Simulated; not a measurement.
Cost and result for the atomization energy of CH$_{6}$FGeNSi (`N[Si]1(F)[CH2][GeH2]1`) (11 atoms, 11 bonds).

```xyz
11

N    -0.879    1.693    0.633
Si   -0.610    0.374   -0.392
F    -1.455    0.400   -1.751
C     1.128   -0.192   -0.574
Ge    0.067   -1.633    0.448
H    -0.420    2.577    0.478
H    -1.736    1.796    1.152
H     1.462   -0.539   -1.550
H     1.923    0.298   -0.018
H     0.523   -1.821    1.898
H    -0.002   -2.954   -0.324
```

Total charge 0; spin multiplicity 1. Correlated methods include outer-core shells of Ge, which these sets cover unevenly. Scalar relativity is left out up to krypton. The structure was optimised at the PBE0-D4/def2-TZVP level. It is one conformer, not always the lowest. Program: an electronic-structure code. All runs use 4 threads of an Arm Neoverse V1 on a shared host. Times are those of one run each, without the atoms' runs, and a repeat can differ threefold. Electronic energies, without spin–orbit coupling; frozen cores. CCSD(T)/CBS adds CCSD(T) − MP2 in def2-TZVPP to the MP2 limit, and its time is that of the two runs behind it. T1 = 0.012. With those shells the extrapolation isn't a true limit. HSE06 is the plane-wave form, built on full-range PBE exchange.

CCSD(T)/CBS is a level of theory with its own doubt, some kJ/mol a heavy atom from the limit and from the frozen cores, so smaller differences don't rank the functionals.

| level | functions | atomization (kJ/mol) | difference from CCSD(T)/CBS | per bond |
| --- | --- | --- | --- | --- |
| CAM-B3LYP-D4/def2-TZVPP | 267 | 3827.4 | -4.6 | -0.4 |
| HSE06-D4/def2-TZVPP | 267 | 3805.4 | -26.6 | -2.4 |
| MP2/def2-QZVPP | 510 | 3841.5 | 9.5 | 0.9 |
| LDA (SPW92)/def2-TZVPP | 267 | 4380.9 | 548.9 | 49.9 |
| BHLYP-D4/def2-TZVPP | 267 | 3697.5 | -134.5 | -12.2 |
| CCSD(T)/def2-SVP | 122 | 3513.0 | -319.0 | -29.0 |
| BLYP-D4/def2-TZVPP | 267 | 3795.4 | -36.6 | -3.3 |
| B2PLYP/def2-TZVPP | 267 | 3766.9 | -65.1 | -5.9 |
| CCSD(T)/CBS(def2) | – | 3832.0 | 0.0 | 0.0 |
| CCSD(T)/def2-TZVPP | 267 | 3720.3 | -111.7 | -10.2 |
| r2SCAN-D4/def2-TZVPP (with forces) | 267 | 3825.3 | -6.7 | -0.6 |
| revPBE-D4/def2-TZVPP | 267 | 3769.7 | -62.3 | -5.7 |
| B97M-V/def2-TZVPP | 267 | 3845.2 | 13.2 | 1.2 |

(1) Order the runs by time, with rough figures. (Estimate.)

Results:

(1) Computed: LDA (SPW92)/def2-TZVPP 1.9 s; revPBE-D4/def2-TZVPP 2.9 s; BLYP-D4/def2-TZVPP 2.9 s; HSE06-D4/def2-TZVPP 5 s; BHLYP-D4/def2-TZVPP 5 s; CAM-B3LYP-D4/def2-TZVPP 6 s; r2SCAN-D4/def2-TZVPP (with forces) 6.5 s; B2PLYP/def2-TZVPP 8 s; B97M-V/def2-TZVPP 12 s; CCSD(T)/def2-SVP 13 s; MP2/def2-QZVPP 35 s; CCSD(T)/def2-TZVPP 6 min; CCSD(T)/CBS(def2) 6.5 min.

From r2SCAN to r2SCAN0 (25 % exact exchange), in def2-TZVPP and without D4, the atomization energy moves by −64.6 kJ/mol: exact exchange takes away binding that semilocal exchange gives to molecules. Leaving LDA and LC-ωPBE aside and taking each functional with its dispersion term where it has one, the values, not all of them listed here, spread over 173.2 kJ/mol, from BHLYP-D4 to PBE-D4. LDA lies +535.3 kJ/mol from PBE without D4, its usual overbinding. In def2-TZVPP, CCSD(T) changes the Hartree–Fock value by +1026.1 kJ/mol (the triples alone add +60.8 kJ/mol) and MP2 changes it by +1080.9 kJ/mol; breaking electron pairs costs correlation energy, which Hartree–Fock lacks.

For some Ge, Se and Sn compounds the MP2-based and the directly extrapolated limit differ by 10 to 25 kJ/mol.
